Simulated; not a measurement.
Reaction (formal exchange of groups at a C–B bond): `CCCBN` + `CC(C)C` → `CCCC(C)(C)C` + `BN`

Program: an electronic-structure code. Geometries: PBE0-D4/def2-TZVP. ΔE: electronic, gas phase. CCSD(T)/CBS is the MP2 limit (def2-TZVPP, def2-QZVPP) plus CCSD(T) − MP2 in def2-TZVPP, frozen cores. This one scheme is used for every species. Functionals use def2-TZVPP. B3LYP here is the variant with VWN-RPA as its local correlation; programs differ in this. One conformer a species, not always the lowest.

Question: Is it downhill or uphill in electronic energy at CCSD(T)/CBS, and by how much? (Best estimate.)

Answer: the program gave: Uphill: ΔE = +23.8 kJ/mol.

Question: What do these levels give: r2SCAN-D4, PBE0-D4, B3LYP-D4, ωB97X-V, ωB97M-V, HF/def2-QZVPP? (Estimate.)

Answer: Computed: r2SCAN-D4 31.0, PBE0-D4 31.6, B3LYP-D4 30.5, ωB97X-V 26.4, ωB97M-V 26.6, HF/def2-QZVPP 40.1 kJ/mol.

Largest T1 diagnostic among the species: 0.012.

In def2-TZVPP, CCSD(T) changes the Hartree–Fock value by −17.7 kJ/mol (the triples alone add −3.2 kJ/mol) and MP2 changes it by −21.1 kJ/mol. The D4 term adds −11.5 kJ/mol with B3LYP and −6.8 kJ/mol with PBE0; it sums over pairs of atoms, weighted by their polarisabilities, and B3LYP, whose exchange is more repulsive, gets the larger term.

Wall-clock times of runs on species here (6 to 23 atoms): PBE0-D4/def2-TZVPP single point (4 runs), 0.65 to 2.5 s each on 2 to 4 threads, plus one NVIDIA H100 GPU for one of the runs; PBE0-D4/def2-TZVP vibrational analysis (2 runs), 9 to 83 s each on 2 to 4 threads. They ran on Arm Neoverse V2 or Intel Xeon 6975P-C (where recorded). Some hosts and some GPUs were shared, and the program was a development build.
